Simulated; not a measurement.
Results of a calculation; reference values are marked as such.
Np IV, 90 electrons, occupied as [Xe] 4f14 5d10 5f5 6s1 6p6 (not the ground configuration).

Code: a radial shooting solver on a logarithmic mesh with Libxc functionals. Model: non-relativistic Kohn-Sham, PBE, spin-polarised, spherical densities, point nucleus; open shells are filled with parallel spins first (spin-orbit coupling, left out, can overturn this in heavy ions); relativity is left out, which matters for an element this heavy.

Energy parts (eV):
part                       energy
total                  -716570.93
kinetic                 716429.65
electron-nucleus      -1697967.79
Hartree                 277011.46
exchange-correlation    -12044.26

Orbitals (lengths in bohr, moments of r in powers of bohr; <r^-3> diverges for s and p1/2):
| orbital | occ. | eigenvalue (eV) | <r^-3> | <1/r> |
|---|---|---|---|---|
| 1s up | 1 | -102758.0 | - | 92.44 |
| 1s down | 1 | -102757.9 | - | 92.44 |
| 2s up | 1 | -17875.00 | - | 21.93 |
| 2s down | 1 | -17874.93 | - | 21.93 |
| 2p up | 3 | -17300.81 | 29100 | 21.98 |
| 2p down | 3 | -17300.76 | 29100 | 21.98 |
| 3s up | 1 | -4533.550 | - | 8.641 |
| 3s down | 1 | -4532.830 | - | 8.642 |
| 3p up | 3 | -4252.110 | 6601 | 8.607 |
| 3p down | 3 | -4251.448 | 6602 | 8.607 |
| 3d up | 5 | -3726.355 | 1203 | 8.559 |
| 3d down | 5 | -3725.868 | 1203 | 8.560 |
| 4s up | 1 | -1163.632 | - | 3.920 |
| 4s down | 1 | -1163.329 | - | 3.920 |
| 4p up | 3 | -1033.319 | 1711 | 3.844 |
| 4p down | 3 | -1032.995 | 1710 | 3.844 |
| 4d up | 5 | -790.2952 | 286.3 | 3.695 |
| 4d down | 5 | -789.9098 | 286.2 | 3.695 |
| 4f up | 7 | -453.3830 | 73.94 | 3.461 |
| 4f down | 7 | -452.7938 | 73.94 | 3.462 |
| 5s up | 1 | -270.7411 | - | 1.819 |
| 5s down | 1 | -268.1247 | - | 1.825 |
| 5p up | 3 | -220.1961 | 406.7 | 1.728 |
| 5p down | 3 | -217.4057 | 410.6 | 1.735 |
| 5d up | 5 | -131.9061 | 56.42 | 1.526 |
| 5d down | 5 | -128.7313 | 57.17 | 1.534 |
| 6s up | 1 | -59.3939 | - | 0.7840 |
| 6s down | 0 | -56.2736 | - | 0.7697 |
| 6p up | 3 | -45.0034 | 68.29 | 0.7014 |
| 6p down | 3 | -42.3700 | 63.45 | 0.6830 |
| 5f up | 5 | -33.1674 | 7.325 | 1.051 |
| 5f down | 0 | -29.6504 | 7.268 | 1.042 |

The highest occupied level is 5f up at -33.167 eV. The configuration is held as typed, so some empty levels lie below it. Virial ratio -V/T = 2.00020. Spin moment in Bohr magnetons: 6. The density falls to 0.001 e/bohr^3 at r = 3.63 bohr. The spin density at the nucleus is 83.37 e/bohr^3 (1s 0.16, 2s -0.19, 3s -0.67, 4s 0.23, 5s -3.64, 6s 87.47). Summed over all electrons, <r^2> = 53.79 bohr^2, which gives a Langevin (diamagnetic) susceptibility term of -42.6 x 10^-6 cm^3/mol.

The run behind this needed 0.27 s of wall time on one thread (processor not recorded).
